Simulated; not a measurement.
H$_{5}$N$_{2}$OSTa (`[NH2][Ta]([NH2])([OH])=[S]`). The species carries charge 0 and has multiplicity 1. Ta: def2 effective core potential.

```xyz
10

N     1.0044   -1.4501   -0.3148
Ta    0.1534    0.3282   -0.2033
N    -1.7700    0.1782    0.2177
O     0.9819    1.2719    1.2262
S     0.3450    1.2876   -2.1387
H     1.3885   -1.8495   -1.1576
H     1.0885   -2.1006    0.4533
H    -2.1475   -0.2049    1.0726
H    -2.5154    0.4449   -0.4074
H     1.4712    2.0943    1.2520
```

**Question.** What are the harmonic wavenumbers in cm⁻¹ at PBE0-D4/def2-TZVP (finite differences of forces, unscaled)? (Best estimate.)

**Answer.** The program gave: 116, 151, 157, 188, 197, 222, 278, 324, 428, 456, 501, 521, 567, 611, 668, 684, 710, 1539, 1543, 3576, 3578, 3675, 3675, 3937.

**Question.** Is this a minimum?

**Answer.** Yes, all 24 modes are real.

**Question.** Give the ideal-gas thermochemistry at 298.15 K and 1 bar (rigid rotor, harmonic oscillator; point group Cs, symmetry number 1).

**Answer.** Zero-point energy 169.3 kJ/mol; H(298) − E = 195.4 kJ/mol; entropy 388.5 J/(mol·K), of which translation 178.3, rotation 116.3, vibration 93.9; G(298) − E = 79.5 kJ/mol.

**Question.** And at 400, 500, 600, 800 and 1000 K?

**Answer.** 
```csv
T (K),H − E (kJ/mol),S (J/mol/K),G − E (kJ/mol)
400,210.1,430.9,37.7
500,225.8,465.9,-7.1
600,242.3,496.0,-55.3
800,277.1,546.0,-159.7
1000,313.8,586.8,-273.1
```

Wall times of runs on this molecule (10 atoms): PBE0-D4/def2-TZVP relaxation, 20 s; PBE0-D4/def2-TZVP vibrational analysis, 81 s. They ran on one NVIDIA H100 GPU, with 2 threads of AMD EPYC 7R13. The hosts and some GPUs were shared, so the times are rough. The program was a development build.
